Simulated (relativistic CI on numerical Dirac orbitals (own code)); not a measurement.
**Rn LIV: q coefficients and field-shift factors**

Calculated at this level of theory: Dirac-Coulomb-Breit CI, KLI orbitals optimised for each configuration, derivatives by finite differences, unscaled Slater integrals, QED left out (own radial code, finite nucleus).

Configuration list (outside the closed core [Ar] 3d10): 4s2 4p3, 4s 4p4, 4s2 4p2 4d, 4p5, 4s2 4p 4d2, 4s2 4p2 4f, 4s 4p3 4d, 4s2 4p 4f2. Levels of other configurations are missing.

With x = (α/α₀)² − 1 an excitation energy changes as ω = ω₀ + qx; K = 2q/ω₀ is the relative enhancement. Terms are leading LS components, so labels can repeat. The field-shift factor is F = δν/δ⟨r²⟩ for the transition from the lowest level.

Lowest level 4s2 4p3 2P°_3/2.

```
             Level  ω₀ (cm⁻¹)   q (cm⁻¹)      K  F (GHz/fm²)
 4s2 4p2 4d 2D_3/2    1622431      88440  0.109         29.9
   4s2 4p3 4S°_3/2    1661775  2.276e+06   2.74         -726
   4s2 4p3 2D°_5/2    1716957  2.273e+06   2.65         -727
   4s2 4p3 2P°_1/2    1787461  2.277e+06   2.55         -725
 4s2 4p2 4d 2D_5/2    2057545     496400  0.482        -21.5
     4s 4p4 4P_5/2    2759966  2.502e+06   1.81        -7280
     4s 4p4 2S_1/2    2921494  2.528e+06   1.73        -7180
     4s 4p4 2P_3/2    2939895   2.51e+06   1.71        -6810
 4s2 4p2 4d 4F_5/2    3277564  2.359e+06   1.44         -676
 4s2 4p2 4d 4D_1/2    3285448  2.363e+06   1.44         -692
 4s2 4p2 4d 4F_3/2    3286553  2.369e+06   1.44         -796
 4s2 4p2 4d 2G_7/2    3335548   2.36e+06   1.41         -663
   4s2 4p3 2P°_3/2    3459228  4.555e+06   2.63        -1490
 4s2 4p2 4d 2D_5/2    3498011  2.368e+06   1.35         -777
 4s2 4p2 4d 2D_3/2    3523109  2.392e+06   1.36        -1300
 4s2 4p2 4d 2P_1/2    3528736  2.387e+06   1.35         -996
 4s2 4p2 4d 4D_7/2    3633442  2.731e+06    1.5         -646
 4s2 4p2 4d 2G_9/2    3699060  2.732e+06   1.48         -646
 4s2 4p2 4d 2P_3/2    3703919  2.786e+06    1.5         -874
 4s2 4p2 4d 2F_5/2    3724631  2.774e+06   1.49         -791
4s2 4p2 4f 2F°_5/2    3812669     526700  0.276        -90.2
 4s2 4p2 4d 2D_5/2    3847823  2.728e+06   1.42         -796
 4s2 4p2 4d 2F_7/2    3851853  2.751e+06   1.43         -653
```

At this charge energies of transitions that change n are usually good to better than 1 %, and those within a shell (Δn = 0) to a few per cent.
